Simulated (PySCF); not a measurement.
PySCF input (CCSD(T)/cc-pVDZ):

```python
from pyscf import gto, scf, mp, cc as ccmod

mol = gto.M(
    atom='''
    F    -1.11635281   -0.58424810    0.02514002
    S     0.00367170    0.66425688   -0.02689781
    F     1.10982535   -0.59665303    0.02267831
    ''',
    basis='cc-pvdz',
    charge=0,
    spin=2,
    verbose=4,
)

mf = scf.UHF(mol)
mf.conv_tol = 1e-10
mf.max_cycle = 100
mf.kernel()
mo, _, stable, _ = mf.stability(return_status=True)
if not stable:
    mf.kernel(mf.make_rdm1(mo, mf.mo_occ))
mp2 = mp.MP2(mf, frozen=7).run()
cc = ccmod.CCSD(mf, frozen=7)
cc.max_cycle = 100
cc.kernel()
et = cc.ccsd_t()
print(f'E(CCSD(T)) = {cc.e_tot + et:.9f}')
```

Output:

```
PySCF version 2.14.0

[INPUT] verbose = 4
[INPUT] num. atoms = 3
[INPUT] num. electrons = 34
[INPUT] charge = 0
[INPUT] spin (= nelec alpha-beta = 2S) = 2
[INPUT] symmetry False subgroup None
[INPUT] Mole.unit = angstrom
[INPUT] Symbol           X                Y                Z      unit          X                Y                Z       unit  Magmom
[INPUT]  1 F     -1.116352810000  -0.584248100000   0.025140020000 AA   -2.109601069289  -1.104068897798   0.047507752566 Bohr   0.0
[INPUT]  2 S      0.003671700000   0.664256880000  -0.026897810000 AA    0.006938507412   1.255263579558  -0.050829494251 Bohr   0.0
[INPUT]  3 F      1.109825350000  -0.596653030000   0.022678310000 AA    2.097265957600  -1.127510818092   0.042855794868 Bohr   0.0

nuclear repulsion = 110.074213076049
number of shells = 15
number of NR pGTOs = 93
number of NR cGTOs = 46
basis = cc-pvdz
ecp = {}

******** <class 'pyscf.scf.uhf.UHF'> ********
method = UHF
initial guess = minao
damping factor = 0
level_shift factor = 0
DIIS = <class 'pyscf.scf.diis.CDIIS'>
diis_start_cycle = 1
diis_space = 8
diis_damp = 0
SCF conv_tol = 1e-10
SCF conv_tol_grad = None
SCF max_cycles = 100
direct_scf = True
direct_scf_tol = 1e-13
number electrons alpha = 18  beta = 16
Set gradient conv threshold to 1e-05
init E= -596.303011733188
  alpha nocc = 18  HOMO = -0.0945578502359998  LUMO = 0.0084482225754039
  beta  nocc = 16  HOMO = -0.565084076065629  LUMO = -0.240562329488798

WARN: HOMO -0.0945578502359998 >= LUMO -0.240562329488798

cycle= 1 E= -596.156736793361  delta_E= 0.146  |g|= 0.478  |ddm|= 1.37
  alpha nocc = 18  HOMO = -0.381663767079571  LUMO = 0.113697156316118
  beta  nocc = 16  HOMO = -0.517275830501472  LUMO = -0.089469506725556
  HOMO = -0.38166376708  LUMO = -0.0894695067256  gap/eV = 7.95101
cycle= 2 E= -596.223849986564  delta_E= -0.0671  |g|= 0.316  |ddm|= 0.543
  alpha nocc = 18  HOMO = -0.364872651034217  LUMO = 0.143180176235597
  beta  nocc = 16  HOMO = -0.575779322615534  LUMO = -0.0374538923189212
  HOMO = -0.364872651034  LUMO = -0.0374538923189  gap/eV = 8.90952
cycle= 3 E= -596.258998591621  delta_E= -0.0351  |g|= 0.046  |ddm|= 0.186
  alpha nocc = 18  HOMO = -0.356050982700453  LUMO = 0.165323214942367
  beta  nocc = 16  HOMO = -0.56054464966254  LUMO = -0.0166132127188003
  HOMO = -0.3560509827  LUMO = -0.0166132127188  gap/eV = 9.23657
cycle= 4 E= -596.260902188426  delta_E= -0.0019  |g|= 0.0181  |ddm|= 0.0516
  alpha nocc = 18  HOMO = -0.360670228587928  LUMO = 0.165462689640924
  beta  nocc = 16  HOMO = -0.56253478176188  LUMO = -0.0150951449586607
  HOMO = -0.360670228588  LUMO = -0.0150951449587  gap/eV = 9.40358
cycle= 5 E= -596.261523608018  delta_E= -0.000621  |g|= 0.00869  |ddm|= 0.036
  alpha nocc = 18  HOMO = -0.361368487729887  LUMO = 0.166438590277938
  beta  nocc = 16  HOMO = -0.562298778470546  LUMO = -0.0141069592163268
  HOMO = -0.36136848773  LUMO = -0.0141069592163  gap/eV = 9.44947
cycle= 6 E= -596.261752604187  delta_E= -0.000229  |g|= 0.00397  |ddm|= 0.027
  alpha nocc = 18  HOMO = -0.361382425403935  LUMO = 0.167878680351305
  beta  nocc = 16  HOMO = -0.561707562235503  LUMO = -0.0130101646096712
  HOMO = -0.361382425404  LUMO = -0.0130101646097  gap/eV = 9.47969
cycle= 7 E= -596.261800919069  delta_E= -4.83e-05  |g|= 0.00149  |ddm|= 0.0147
  alpha nocc = 18  HOMO = -0.361549880378507  LUMO = 0.167799876542706
  beta  nocc = 16  HOMO = -0.561355199362978  LUMO = -0.0132222811305267
  HOMO = -0.361549880379  LUMO = -0.0132222811305  gap/eV = 9.47848
cycle= 8 E= -596.261806471372  delta_E= -5.55e-06  |g|= 0.000523  |ddm|= 0.00439
  alpha nocc = 18  HOMO = -0.361645274226277  LUMO = 0.167900784849574
  beta  nocc = 16  HOMO = -0.561207458335858  LUMO = -0.0131848856947689
  HOMO = -0.361645274226  LUMO = -0.0131848856948  gap/eV = 9.48209
cycle= 9 E= -596.261807065606  delta_E= -5.94e-07  |g|= 0.000117  |ddm|= 0.00151
  alpha nocc = 18  HOMO = -0.361639472603281  LUMO = 0.167884637666733
  beta  nocc = 16  HOMO = -0.561173532613449  LUMO = -0.0131912685049267
  HOMO = -0.361639472603  LUMO = -0.0131912685049  gap/eV = 9.48176
cycle= 10 E= -596.26180708401  delta_E= -1.84e-08  |g|= 3.13e-05  |ddm|= 0.000236
  alpha nocc = 18  HOMO = -0.361644598433233  LUMO = 0.167882912364113
  beta  nocc = 16  HOMO = -0.561181307291494  LUMO = -0.0131957512543561
  HOMO = -0.361644598433  LUMO = -0.0131957512544  gap/eV = 9.48178
cycle= 11 E= -596.261807085521  delta_E= -1.51e-09  |g|= 1.21e-05  |ddm|= 5.68e-05
  alpha nocc = 18  HOMO = -0.361643903753357  LUMO = 0.167884137001247
  beta  nocc = 16  HOMO = -0.56118366826827  LUMO = -0.0131946139948749
  HOMO = -0.361643903753  LUMO = -0.0131946139949  gap/eV = 9.48179
cycle= 12 E= -596.261807085747  delta_E= -2.26e-10  |g|= 4.42e-06  |ddm|= 2.26e-05
  alpha nocc = 18  HOMO = -0.36164415642702  LUMO = 0.167884572086377
  beta  nocc = 16  HOMO = -0.561184964970611  LUMO = -0.013194524875499
  HOMO = -0.361644156427  LUMO = -0.0131945248755  gap/eV = 9.48180
cycle= 13 E= -596.261807085772  delta_E= -2.55e-11  |g|= 1.4e-06  |ddm|= 7.28e-06
  alpha nocc = 18  HOMO = -0.361644423351982  LUMO = 0.167884241861696
  beta  nocc = 16  HOMO = -0.561185494693528  LUMO = -0.013194789636727
  HOMO = -0.361644423352  LUMO = -0.0131947896367  gap/eV = 9.48180
Extra cycle  E= -596.261807085775  delta_E= -2.5e-12  |g|= 8.48e-07  |ddm|= 1.68e-06
converged SCF energy = -596.261807085775  <S^2> = 2.0369867  2S+1 = 3.0245573
uhf_internal: lowest eigs of H = [0.13577548 0.30541632 0.40659771]
<class 'pyscf.scf.uhf.UHF'> wavefunction is stable in the internal stability analysis

******** <class 'pyscf.mp.ump2.UMP2'> ********
nocc = (np.int64(11), np.int64(9)), nmo = (39, 39)
frozen orbitals 7
E(UMP2) = -596.75664782877  E_corr = -0.494840742995124
E(SCS-UMP2) = -596.736878764071  E_corr = -0.475071678296743
E_corr(same-spin) = -0.137004476881622
E_corr(oppo-spin) = -0.357836266113502

******** <class 'pyscf.cc.uccsd.UCCSD'> ********
CC2 = 0
CCSD nocc = (np.int64(11), np.int64(9)), nmo = (39, 39)
frozen orbitals 7
max_cycle = 100
direct = 0
conv_tol = 1e-07
conv_tol_normt = 1e-06
diis_space = 6
diis_start_cycle = 0
diis_start_energy_diff = 1e+09
Init t2, MP2 energy = -0.494840756615146
Init E_corr(UCCSD) = -0.494840756615701
cycle = 1  E_corr(UCCSD) = -0.491428805190308  dE = 0.00341195143  norm(t1,t2) = 0.111821
cycle = 2  E_corr(UCCSD) = -0.507704940141433  dE = -0.016276135  norm(t1,t2) = 0.0377113
cycle = 3  E_corr(UCCSD) = -0.507352252133103  dE = 0.000352688008  norm(t1,t2) = 0.0296886
cycle = 4  E_corr(UCCSD) = -0.511090704859283  dE = -0.00373845273  norm(t1,t2) = 0.0156582
cycle = 5  E_corr(UCCSD) = -0.511055051160004  dE = 3.56536993e-05  norm(t1,t2) = 0.00466454
cycle = 6  E_corr(UCCSD) = -0.510815701599047  dE = 0.000239349561  norm(t1,t2) = 0.00170345
cycle = 7  E_corr(UCCSD) = -0.510843479903902  dE = -2.77783049e-05  norm(t1,t2) = 0.00054609
cycle = 8  E_corr(UCCSD) = -0.51086480833774  dE = -2.13284338e-05  norm(t1,t2) = 0.000207248
cycle = 9  E_corr(UCCSD) = -0.51086602461262  dE = -1.21627488e-06  norm(t1,t2) = 7.86903e-05
cycle = 10  E_corr(UCCSD) = -0.510865663247169  dE = 3.61365451e-07  norm(t1,t2) = 3.63559e-05
cycle = 11  E_corr(UCCSD) = -0.510864433956084  dE = 1.22929109e-06  norm(t1,t2) = 1.54049e-05
cycle = 12  E_corr(UCCSD) = -0.510864480542403  dE = -4.65863185e-08  norm(t1,t2) = 7.47469e-06
cycle = 13  E_corr(UCCSD) = -0.5108643560282  dE = 1.24514203e-07  norm(t1,t2) = 3.2784e-06
cycle = 14  E_corr(UCCSD) = -0.510864328752037  dE = 2.7276163e-08  norm(t1,t2) = 1.28798e-06
cycle = 15  E_corr(UCCSD) = -0.510864345846237  dE = -1.70941998e-08  norm(t1,t2) = 4.82507e-07
UCCSD converged
E(UCCSD) = -596.7726714316209  E_corr = -0.5108643458462371
UCCSD(T) correction = -0.012363764284612
E(CCSD(T)) = -596.785035196
```
